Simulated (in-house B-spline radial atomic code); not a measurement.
**The radium ion Ra²⁺: [Xe] 4f14 5d10 6s2 6p6**

Computed with a radial B-spline atomic code at the basis-set limit: Dirac-Kohn-Sham OLYP, spherical fractional occupations, Fermi nucleus of rms radius 5.7211 fm.

Screening seen three ways: the hydrogenic charge with the same mean radius, Z_r = [3n² - l(l+1)]/(2<r>), the one with the same energy, Z_e = n√(-2ε), and Slater's rules. Values are occupation-weighted means over j. An effective charge above Z reflects the relativistic contraction of the inner shells.

```csv
shell,electrons,ε (eV),<r> (bohr),Z_r,Z_e,Slater
1s,2,-103900,0.01457,102.95,87.39,87.70
2s,2,-19097,0.06047,99.23,74.93,83.85
2p,6,-16353,0.05567,89.82,69.34,83.85
3s,2,-4747.4,0.1572,85.86,56.04,76.75
3p,6,-3962.6,0.1597,78.28,51.20,76.75
3d,10,-3125.1,0.1462,71.81,45.47,66.85
4s,2,-1174.2,0.3437,69.83,37.16,60.25
4p,6,-913.41,0.3666,62.75,32.77,60.25
4d,10,-604.32,0.3842,54.67,26.66,48.85
4f,14,-285.27,0.3876,46.43,18.32,37.45
5s,2,-254.16,0.7319,51.24,21.61,30.35
5p,6,-175.07,0.8213,44.44,17.94,30.35
5d,10,-81.594,0.9953,34.66,12.24,16.85
6s,2,-47.04,1.669,32.36,11.16,10.25
6p,6,-29.012,2.046,25.91,8.76,10.25
```

The least bound orbital is 6p3/2 at -27.06 eV, and it is also the most diffuse (<r> = 2.124 bohr).

Spin-orbit splittings of the orbital energies (j = l + 1/2 above j = l - 1/2 when positive): 2p 3074 eV, 3p 700 eV, 3d 145.4 eV, 4p 178.4 eV, 4d 33.2 eV, 4f 8.269 eV, 5p 39.25 eV, 5d 5.593 eV, 6p 5.845 eV.

For the 1s electron the small component carries 11.5 % of the norm, the zero-frequency Breit interaction raises the level by 437.8 eV, self-energy by 293.2 eV, and vacuum polarisation lowers it by 68.61 eV.

The density falls to 0.001 bohr⁻³ at 3.927 bohr; Σ<r²> = 57.468 bohr² gives, by the non-relativistic formula and without the paramagnetism of open shells, a Langevin diamagnetic susceptibility of -45.51×10⁻⁶ cm³/mol.

Run time: the calculation behind this needed 2.9 s of wall time on one thread (processor not recorded).
